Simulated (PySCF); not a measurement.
# Spin-rotation constants: SMILES C(/C(=C)C#N)=C\C=C/Br, C₇H₆BrN

Geometry (Å), atoms numbered from 1 in this order:
```xyz
15

C    -2.8269   -0.8917    0.3277
C    -1.7513   -0.1045    0.1679
C    -1.9363    1.3026    0.0785
N    -2.0983    2.4341    0.0073
C    -0.3982   -0.6123    0.0812
C     0.6895    0.1611   -0.0779
C     2.0170   -0.3722   -0.1606
C     3.1381    0.3367   -0.3160
Br    3.1955    2.2164   -0.4618
H    -2.7281   -1.9618    0.3999
H    -3.8214   -0.4848    0.3884
H    -0.2973   -1.6877    0.1527
H     0.5806    1.2357   -0.1482
H     2.1178   -1.4483   -0.0899
H     4.1149   -0.1154   -0.3712
```

The calculation used GIAO B3LYP/pcSseg-1 magnetisability, rotational g tensor and spin-rotation constants, non-relativistic, gas phase (PySCF 2.14.0). Geometry: GFN2-xTB.

The calculation is non-relativistic, which matters for the atoms heavier than Zn.

Task: Give the nuclear spin-rotation constants along the inertial axes (H = +C I·J) beside the isotropic shieldings.

Result: Rotational constants 2.4488, 0.4487, 0.3792 GHz. A star marks the isotopologue with that one atom substituted, in its own axes.
```tsv
atom	isotope	Caa (kHz)	Cbb (kHz)	Ccc (kHz)	mean (kHz)	σ (ppm)
N4	14N	0.538	0.024	0.088	0.217	-56.7
Br9	79Br	5.943	0.394	0.604	2.314	2054.2
H10	1H	-0.223	0.039	-0.047	-0.077	25.9
H11	1H	0.040	-0.009	-0.046	-0.005	25.7
H12	1H	-0.214	0.043	-0.049	-0.073	25.6
H13	1H	-0.177	0.044	-0.045	-0.059	24.2
H14	1H	-0.220	0.044	-0.047	-0.074	25.2
H15	1H	0.015	-0.009	-0.040	-0.011	25.3
C1	13C*	0.883	0.215	0.056	0.385	43.8
C2	13C*	0.763	0.222	0.058	0.347	51.3
C3	13C*	1.078	0.004	0.175	0.419	62.1
C5	13C*	0.867	0.213	0.066	0.382	42.6
C6	13C*	0.939	0.217	0.054	0.403	41.4
C7	13C*	0.829	0.227	0.062	0.373	40.7
C8	13C*	0.857	0.209	0.072	0.379	40.9
```
For the geometry as given, no vibrational averaging.

Time and hardware: the PySCF run behind this (15 atoms in its input) took 43 s of wall time on one thread of Arm Neoverse V2, with a peak memory of 1 GiB. The host was shared with other jobs.
